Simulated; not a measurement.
Reactions of CH4GeS, SMILES `C[S][GeH]`.

Program: an electronic-structure code. Geometries: PBE0-D4/def2-TZVP. ΔE: electronic, gas phase. CCSD(T)/CBS adds triple-zeta CCSD(T) − MP2 to the extrapolated MP2 energy (def2 sets, frozen cores). This one scheme is used for every species, atoms too. Open shells (•) are unrestricted, without spin–orbit coupling. Spin–orbit coupling would lower the free atoms: a little for C, S; clearly for Ge. For Br, Ge outer-core shells are correlated without core-valence functions, so the limit isn't a true one: a few kJ/mol of doubt a bond, and 10 to 20 or more in all where bonds break to atoms. Scalar relativity is left out up to krypton.

| reaction | CCSD(T)/CBS(def2) (kJ/mol) |
| --- | --- |
| `C[S][GeH]` + CH₃OH → `C[O][GeH]` + CH₃SH | 35 |
| `C[S][GeH]` + H₂ → `[GeH2]` + CH₃SH | 113 |
| `C[S][GeH]` → C• + Ge• + 4 H• + S• | ? |
| `C[S][GeH]` → `[CH2]` (triplet) + `[SH][GeH]` | ? |
| `C[S][GeH]` + HCl → `[Cl][GeH]` + CH₃SH | 5 |
| `C[S][GeH]` + H₂O → `[OH][GeH]` + CH₃SH | ? |
| `C[S][GeH]` + silanol → `[SiH3][O][GeH]` + CH₃SH | 34 |
| `C[S][GeH]` + `C=C1N[SiH2]1` → `C=C1[SiH2]N1C` + `[SH][GeH]` | 18 |
| `C[S][GeH]` + HBr → `[GeH][Br]` + CH₃SH | -7 |

Q: Fill in the missing values. (An estimate is asked.)

A: The calculation gave: `C[S][GeH]` → C• + Ge• + 4 H• + S•: +2241.0 kJ/mol; `C[S][GeH]` → `[CH2]` (triplet) + `[SH][GeH]`: +437.2 kJ/mol; `C[S][GeH]` + H₂O → `[OH][GeH]` + CH₃SH: +44.1 kJ/mol.

Largest T1 diagnostic: 0.016, for `C[O][GeH]`.

Wall times of runs on species here (2 to 12 atoms): PBE0-D4/def2-TZVP relaxation (18 runs), 0.15 to 56 s each; PBE0-D4/def2-TZVP vibrational analysis (18 runs), 0.15 s to 2.1 min each. They ran on 2 to 4 threads of various AMD EPYC, Arm Neoverse and Intel Xeon processors (where recorded). Some hosts were shared with other jobs. The program was a development build.
